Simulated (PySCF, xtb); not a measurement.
C₄H₄BN, SMILES C#CB1C=NC1.

Harmonic wavenumbers (cm⁻¹) from GFN2-xTB in xtb at its own minimum, in rising order: 132, 139, 294, 399, 434, 595, 663, 692, 734, 817, 868, 960, 1025, 1076, 1124, 1169, 1304, 1460, 1556, 2200, 2994, 3023, 3106, 3364.

Q: What does PBE-D3(BJ)/def2-SVP run with PySCF give at its own minimum? (An estimate is asked for; the answer gives what the named calculation found.)

A: 133, 154, 280, 446, 481, 595, 644, 722, 734, 774, 883, 903, 993, 1052, 1112, 1163, 1304, 1392, 1496, 2099, 3022, 3097, 3101, 3393. Paired by order, the mean absolute difference is 30 cm⁻¹ and the zero-point energies are 43.1 and 42.8 kcal/mol.
